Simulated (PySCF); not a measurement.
Isomers of C5H10Se, mass 149.995 u with the commonest isotopes. Computed with PBE0-D3(BJ)/def2-SVP geometry optimisation, gas phase (PySCF). One conformer each, none proved a minimum here; rigid rotors.

**Question.** Order these by rotational constant B, smallest first.
A. `[CH3:1][CH2:2]/[CH:3]=[CH:4]/[Se:5][CH3:6]` with C1–C2–C3–C4 116°, C3–C4–Se5–C6 1°
B. `[CH3:1][CH2:2][CH2:3][C:4]([CH3:5])=[Se:6]` with C1–C2–C3–C4 179°, C2–C3–C4–C5 -89°
C. `[CH3:1][CH:2]([CH3:3])[CH2:4][CH:5]=[Se:6]` with C1–C2–C4–C5 -62°, C2–C4–C5–Se6 -116°
D. `[CH3:1][C@@H:2]1[CH2:3][CH2:4][CH2:5][Se:6]1` with C1–C2–C3–C4 -162°, C2–C3–C4–C5 53°, C3–C4–C5–Se6 -39°, C4–C5–Se6–C2 14°
E. `[CH3:1][Se:2][C@@H:3]1[CH2:4][C@@H:5]1[CH3:6]` with C1–Se2–C3–C4 -68°
F. `CC(C)(C)C=[Se]`

**Answer.** A (887.2 MHz), C (949.8 MHz), B (1084 MHz), F (1151 MHz), E (1542 MHz), D (2585 MHz).

**Question.** Order these by dipole moment, smallest first.
A. `[CH3:1][CH:2]([CH3:3])[CH2:4][CH:5]=[Se:6]` with C1–C2–C4–C5 -62°, C2–C4–C5–Se6 -116°
B. `[CH3:1][CH2:2]/[CH:3]=[CH:4]/[Se:5][CH3:6]` with C1–C2–C3–C4 116°, C3–C4–Se5–C6 1°
C. `[CH2:1]=[CH:2][CH2:3][Se:4][CH2:5][CH3:6]` with C1–C2–C3–Se4 108°, C2–C3–Se4–C5 73°, C3–Se4–C5–C6 -94°
D. `[CH3:1][C@@H:2]1[CH2:3][CH2:4][CH2:5][Se:6]1` with C1–C2–C3–C4 -162°, C2–C3–C4–C5 53°, C3–C4–C5–Se6 -39°, C4–C5–Se6–C2 14°
E. `[CH3:1][CH2:2][CH2:3][C:4]([CH3:5])=[Se:6]` with C1–C2–C3–C4 179°, C2–C3–C4–C5 -89°

**Answer.** B (1.28 D), C (1.41 D), D (1.88 D), A (2.46 D), E (2.79 D).

**Question.** Order these by radius of gyration √(Σ m r²/M), largest first.
A. `[CH3:1][CH2:2]/[CH:3]=[CH:4]/[Se:5][CH3:6]` with C1–C2–C3–C4 116°, C3–C4–Se5–C6 1°
B. `[CH3:1][CH:2]([CH3:3])[CH2:4][CH:5]=[Se:6]` with C1–C2–C4–C5 -62°, C2–C4–C5–Se6 -116°
C. `CC(C)(C)C=[Se]`
D. `[CH2:1]=[CH:2][CH2:3][Se:4][CH2:5][CH3:6]` with C1–C2–C3–Se4 108°, C2–C3–Se4–C5 73°, C3–Se4–C5–C6 -94°
E. `[CH3:1][Se:2][C@@H:3]1[CH2:4][C@@H:5]1[CH3:6]` with C1–Se2–C3–C4 -68°
F. `[CH3:1][CH2:2][CH2:3][C:4]([CH3:5])=[Se:6]` with C1–C2–C3–C4 179°, C2–C3–C4–C5 -89°
G. `[CH3:1][C@@H:2]1[CH2:3][CH2:4][CH2:5][Se:6]1` with C1–C2–C3–C4 -162°, C2–C3–C4–C5 53°, C3–C4–C5–Se6 -39°, C4–C5–Se6–C2 14°

**Answer.** A (2.060 Å), B (1.994 Å), F (1.956 Å), C (1.821 Å), D (1.770 Å), E (1.671 Å), G (1.553 Å).

```json
{"SMILES": "CC/C=C/[Se]C", "point group": "C1", "Ia (u·Å²)": "84.29", "Ib (u·Å²)": "569.61", "Ic (u·Å²)": "619.47", "κ": "-0.97", "μa (D)": "0.71", "μb (D)": "1.05", "μc (D)": "0.17"}
{"SMILES": "C[Se][C@@H]1C[C@@H]1C", "point group": "C1", "Ia (u·Å²)": "115.01", "Ib (u·Å²)": "327.78", "Ic (u·Å²)": "394.89", "κ": "-0.83", "μa (D)": "0.42", "μb (D)": "1.30", "μc (D)": "0.08"}
{"SMILES": "CCCC(C)=[Se]", "point group": "C1", "Ia (u·Å²)": "125.65", "Ib (u·Å²)": "466.35", "Ic (u·Å²)": "555.98", "κ": "-0.89", "μa (D)": "2.31", "μb (D)": "1.54", "μc (D)": "0.15"}
{"SMILES": "C=CC[Se]CC", "point group": "C1", "Ia (u·Å²)": "166.01", "Ib (u·Å²)": "331.18", "Ic (u·Å²)": "442.41", "κ": "-0.60", "μa (D)": "0.13", "μb (D)": "1.04", "μc (D)": "0.94"}
{"SMILES": "C[C@@H]1CCC[Se]1", "point group": "C1", "Ia (u·Å²)": "180.28", "Ib (u·Å²)": "195.53", "Ic (u·Å²)": "348.06", "κ": "0.68", "μa (D)": "1.09", "μb (D)": "1.53", "μc (D)": "0.03"}
{"SMILES": "CC(C)CC=[Se]", "point group": "C1", "Ia (u·Å²)": "95.84", "Ib (u·Å²)": "532.10", "Ic (u·Å²)": "565.03", "κ": "-0.97", "μa (D)": "2.37", "μb (D)": "0.63", "μc (D)": "0.25"}
{"SMILES": "CC(C)(C)C=[Se]", "point group": "–", "Ia (u·Å²)": "113.60", "Ib (u·Å²)": "439.12", "Ic (u·Å²)": "442.03", "κ": "-1.00", "μa (D)": "2.32", "μb (D)": "0.42", "μc (D)": "0.00"}
{"SMILES": "[SeH]CC1CCC1", "point group": "C1", "Ia (u·Å²)": "71.20", "Ib (u·Å²)": "526.10", "Ic (u·Å²)": "562.89", "κ": "-0.98", "μa (D)": "1.28", "μb (D)": "0.68", "μc (D)": "0.46"}
```

Time and hardware: 8 timed runs behind this (PBE0-D3(BJ)/def2-SVP geometry optimisation; inputs of 16 atoms) took 38 to 91 s of wall time each (median 54 s), on one thread (processor not recorded).
